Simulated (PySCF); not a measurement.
Work out the structure from these simulated measurements.

Formula: C4H8GaNO2.

- Dipole: 5.95 D [CAM-B3LYP/def2-SVPD]
- Triplet: lowest triplet excitation (Tamm–Dancoff): 5.54 eV [TDA CAM-B3LYP/def2-SVPD]
- 1H NMR: chemical shifts (computed TMS as zero) by class: 4.28 (3 H), 3.88 (3 H), 3.26 (2 H) ppm [GIAO PBE0/pcSseg-1]
- 13C NMR: chemical shifts (computed TMS as zero) by class: 165.1 (1 C), 122.2 (1 C), 54.5 (1 C), 23.8 (1 C) ppm [GIAO PBE0/pcSseg-1]
- UV, first state: lowest singlet excitation: 6.03 eV (205 nm, f = 0.001) [TDDFT CAM-B3LYP/def2-SVPD]
- Rotational structure: rotational constants A, B, C: 3.549, 0.425, 0.384 GHz [PBE0-D3(BJ)/def2-SVP]

Electronic properties: PySCF, gas phase, density fitting. Levels stand in brackets. Isolated species at its PBE0-D3(BJ)/def2-SVP geometry (one conformer only). The calculation is non-relativistic and has no spin–orbit coupling, an omission that weighs most on gallium. NMR classes are plain means over equivalent atoms (diastereotopic ones count apart unless rotation or inversion swaps them), as if these changed places fast.

**Question.** Give a SMILES that accounts for the data.

**Answer.** Numbering: `[CH3:1][O:2][C:3](=[O:4])[CH2:5][C:6]#[N+:7][GaH3-:8]`. 4 carbons fall into 4 classes; from least to most shielded: ester carbonyl carbon [C3] (165.1 ppm), triply bonded carbon [C6] (122.2 ppm), methoxy carbon [C1] (54.5 ppm), sp3 carbon next to a carbonyl [C5] (23.8 ppm). Hydrogen classes from least to most shielded: 3 H on a gallium bonded to N and 3 H, Ga8 (4.28 ppm), 3 H on a methoxy carbon, C1 (3.88 ppm), 2 H on an sp3 carbon next to a carbonyl, C5 (3.26 ppm). The optimised geometry has point group C1 and is an asymmetric top. Structure: `O=C(OC)CC#[N+][GaH3-]`. The assignments are read from this structure; whether some other isomer fits the data as well wasn't checked. NMR values of atoms bound to Ga lack the spin–orbit term that these neighbours bring.

Conformer computed: `[CH3:1][O:2][C:3](=[O:4])[CH2:5][C:6]#[N+:7][GaH3-:8]`: C1–O2–C3–O4 1°, O2–C3–C5–C6 12°.

Wall-clock times with 16 atoms in the input: PBE0/pcSseg-1 NMR shielding, 61 s; TDDFT CAM-B3LYP/def2-SVPD, 6.3 min; PBE0-D3(BJ)/def2-SVP geometry optimisation, 7.5 min. They ran on one thread of Arm Neoverse N1. This isn't a like-for-like benchmark. The hosts were shared with other jobs, which can slow a run.
